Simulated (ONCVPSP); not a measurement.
## Reading a pseudo-wave (astatine (At))

Columns: radius, all-electron u(r) and pseudo u(r) of the 5p shell (level -136.10 eV) of astatine in the configuration [Kr] 4d10 4f14 5s2 5p6 5d10 6s2 6p3; LDA (Perdew-Wang 92), scalar-relativistic, ONCV scheme, ONCVPSP 4.0.1.

| r (bohr) | all-electron | pseudo |
| --- | --- | --- |
| 0.070 | 0.0568 | 0.0173 |
| 0.140 | 0.4364 | 0.0687 |
| 0.210 | -0.2009 | 0.1533 |
| 0.280 | -0.6680 | 0.2694 |
| 0.350 | -0.6287 | 0.4121 |
| 0.420 | -0.2591 | 0.5724 |
| 0.490 | 0.2098 | 0.7384 |
| 0.560 | 0.6342 | 0.8968 |
| 0.630 | 0.9514 | 1.0339 |
| 0.700 | 1.1506 | 1.1362 |
| 0.770 | 1.2459 | 1.1952 |
| 0.840 | 1.2600 | 1.2084 |
| 0.910 | 1.2171 | 1.1804 |
| 0.980 | 1.1375 | 1.1179 |
| 1.050 | 1.0375 | 1.0299 |
| 1.120 | 0.9287 | 0.9267 |
| 1.190 | 0.8191 | 0.8187 |
| 1.260 | 0.7141 | 0.7139 |
| 1.330 | 0.6166 | 0.6164 |
| 1.400 | 0.5284 | 0.5282 |
| 1.470 | 0.4498 | 0.4497 |
| 1.540 | 0.3808 | 0.3807 |
| 1.610 | 0.3209 | 0.3208 |
| 1.680 | 0.2694 | 0.2693 |
| 1.750 | 0.2254 | 0.2253 |
| 1.820 | 0.1880 | 0.1879 |

Question: How many radial nodes do the two functions have?

Answer: The all-electron 5p function has n − l − 1 = 3 (the table is too coarse to show those close to the nucleus); the pseudo-wave has 0, since the states of the same l below it are removed with the core.

Question: At about which radius was the pseudo-wave matched?

Answer: 1.35 bohr. The columns agree to 0.0005 from 1.19 bohr on; several derivatives are matched, so the curves merge somewhat inside the radius.

Question: Is the pseudo-wave norm-conserving?

Answer: Yes: the ONCV scheme keeps the norm inside the radius equal to the all-electron one, which fixes the energy derivative of the logarithmic derivative at the level.

The ONCVPSP run behind this needed 4.7 s on one thread (processor not recorded).
